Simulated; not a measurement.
Br18+, 17 electrons, occupied as [Ne] 3s1.5 3p5 4s0.5 (fractional occupations, a model configuration).

Method: Dirac Kohn-Sham, PW91, spin-unpolarised, spherical densities, point nucleus; open shells fill j = l - 1/2 first; computed with a radial shooting solver on a logarithmic mesh with Libxc functionals.

Energy parts (hartree):
total: -2421.82256
kinetic: 2489.23581
electron-nucleus: -5391.37210
Hartree: 550.14970
exchange-correlation: -69.83597

Orbitals (lengths in bohr, moments of r in powers of bohr; r(max) is where P^2 peaks; r(90%) holds 90 % of the orbital's charge):
| orbital | occ. | eigenvalue (hartree) | r(90%) | <r^4> | r(max) | <1/r> | small-component weight |
|---|---|---|---|---|---|---|---|
| 1s1/2 | 2 | -515.3141 | 0.0765 | 0.00001561 | 0.02791 | 35.66 | 1.61e-02 |
| 2s1/2 | 2 | -89.37640 | 0.290 | 0.002954 | 0.1588 | 8.017 | 3.23e-03 |
| 2p1/2 | 2 | -83.19611 | 0.263 | 0.002019 | 0.1249 | 7.969 | 3.21e-03 |
| 2p3/2 | 4 | -81.42860 | 0.268 | 0.002176 | 0.1281 | 7.711 | 3.14e-03 |
| 3s1/2 | 1.5 | -30.03060 | 0.704 | 0.1048 | 0.4495 | 3.026 | 1.05e-03 |
| 3p1/2 | 2 | -27.91929 | 0.700 | 0.1007 | 0.4329 | 2.959 | 1.01e-03 |
| 3p3/2 | 3 | -27.55074 | 0.708 | 0.1058 | 0.4392 | 2.898 | 9.96e-04 |
| 4s1/2 | 0.5 | -14.54139 | 1.35 | 1.471 | 0.9483 | 1.507 | 4.64e-04 |

The highest occupied level is 4s1/2 at -395.69 eV. The density falls to 0.001 e/bohr^3 at r = 1.72 bohr. Summed over all electrons, <r^2> = 2.501 bohr^2, which gives a Langevin (diamagnetic) susceptibility term of -1.98 x 10^-6 cm^3/mol.

The run behind this took 0.1 s on one thread (processor not recorded).
